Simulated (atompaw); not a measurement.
Building the PAW (atompaw) potential for dysprosium (PBE, scalar-relativistic).

Input for atompaw 4.2.0.5:

```
Dy 66
GGA-PBE scalarrelativistic loggrid 2001 logderivrange -6 5 276
6 6 5 4 0 0
6 1 0
5 2 0
4 3 10
0 0 0
c
c
c
c
v
v
c
c
c
v
v
c
c
v
v
3
3.00 2.45 2.55 1.55
n
n
y
0.3
n
y
1.35
n
bloechl sinc
bessel
PWSCFOUT
UPFDX 0.0125d0 UPFXMIN -7.d0 UPFZMESH 66.d0
END
```

Command:

```bash
atompaw < Dy.input > Dy.log
```

Resulting log (summary file):

```
Completed calculations for Dy (AE)

 Exchange-correlation type: GGA, Perdew-Burke-Ernzerhof

 Radial integration grid is logarithmic
 r0 =   1.0276580E-04 h =   6.7825429E-03   n =      2001 rmax =   8.0000000E+01

 Scalar relativistic calculation

 AEatom converged in  86 iterations
   nz     =  66.00
   delta  =       9.368130187607E-15

 All Electron Orbital energies:
  n  l      occupancy      energy
  1  0      2.0000000E+00 -3.9441478E+03
  2  0      2.0000000E+00 -6.5678757E+02
  3  0      2.0000000E+00 -1.4619446E+02
  4  0      2.0000000E+00 -2.8915532E+01
  5  0      2.0000000E+00 -3.5955995E+00
  6  0      2.0000000E+00 -2.7539722E-01
  2  1      6.0000000E+00 -5.8270967E+02
  3  1      6.0000000E+00 -1.2345786E+02
  4  1      6.0000000E+00 -2.1432315E+01
  5  1      6.0000000E+00 -1.8632635E+00
  6  1      0.0000000E+00 -8.5238160E-02
  3  2      1.0000000E+01 -9.4241805E+01
  4  2      1.0000000E+01 -1.1246450E+01
  5  2      0.0000000E+00 -8.6125682E-02
  4  3      1.0000000E+01 -2.2863696E-01

 Total energy
   Total                    :   -24314.51024561378654

 ---
 Completed calculations for Dy (SC)

 Exchange-correlation type: GGA, Perdew-Burke-Ernzerhof

 Radial integration grid is logarithmic
 r0 =   1.0276580E-04 h =   6.7825429E-03   n =      2001 rmax =   8.0000000E+01

 Scalar relativistic calculation

 SCatom converged in   4 iterations
   nz     =  66.00
   delta  =       7.285619832847E-15

 Valence Electron Orbital energies:
  n  l      occupancy      energy
   5  0      2.0000000E+00 -3.5955995E+00
   6  0      2.0000000E+00 -2.7539722E-01
   5  1      6.0000000E+00 -1.8632635E+00
   6  1      0.0000000E+00 -8.5238160E-02
   5  2      0.0000000E+00 -8.6125682E-02
   4  3      1.0000000E+01 -2.2863696E-01

 Total energy
   Total                    :   -24314.51024560775477
   Valence                  :     -777.11501764750540

 PAW parameters:
       lmax =            3
         rc =    3.0018924647753131
        irc =         1517
   rc_shape =    2.4658626979849458
    rc_vloc =    2.5509244666442874
    rc_core =    1.5547338671546513
   Vloc: truncated form - Vps(r)=A.sin(qr)/r for r<rc
   Projector type: Bloechl + Gram-Schmidt ortho.
   Sinc^2 compensation charge shape zeroed at   2.4659E+00

 Number of basis functions     8
 No.   n  nodes  l      Energy         Cp coeff         Occ
  1    5    4    0   -0.3595600E+01  0.4244987E+01  0.2000000E+01
  2    6    5    0   -0.2753972E+00  0.1854355E+01  0.2000000E+01
  3    5    3    1   -0.1863264E+01  0.4964625E+01  0.6000000E+01
  4    6    4    1   -0.8523816E-01  0.4686693E+01  0.0000000E+00
  5    5    2    2   -0.8612568E-01  0.3853317E+01  0.0000000E+00
  6  999    3    2    0.3000000E+00  0.1871345E+02  0.0000000E+00
  7    4    0    3   -0.2286370E+00  0.1404772E+02  0.1000000E+02
  8  999    1    3    0.1350000E+01  0.2071260E+02  0.0000000E+00

 Eigenvalues of overlap operator (in the basis of projectors):
    1        3.16119419E-02
    2        4.91845051E-01
    3        1.34446039E+00
    4        2.38003385E+00
    5        2.67799689E+00
    6        3.21839734E+00
    7        1.16119819E+01
    8        1.66556018E+02

 Orbital leakage outside PAW augmentation regions
   orb  is_core?  %out_of_sphere
   1 0    T           0.00
   2 0    T           0.00
   3 0    T           0.00
   4 0    T           0.00
   5 0    F           0.25
   6 0    F          77.19
   2 1    T           0.00
   3 1    T           0.00
   4 1    T           0.00
   5 1    F           1.84
   6 1    F          94.42
   3 2    T           0.00
   4 2    T           0.00
   5 2    F          51.83
   4 3    F           0.95

 Summary of PAW energies
   Total valence energy     :   -777.11501572551947
   Smooth energy            :     28.78363779460598
   One center               :   -805.89865352012544
   Smooth kinetic           :     22.11469542343802
   Vloc energy              :     13.24528215731459
   Smooth exch-corr         :    -10.59193538804974
   One-center xc            :   -515.39419976645615
```

The run took about 39 s on one core of a shared server CPU.
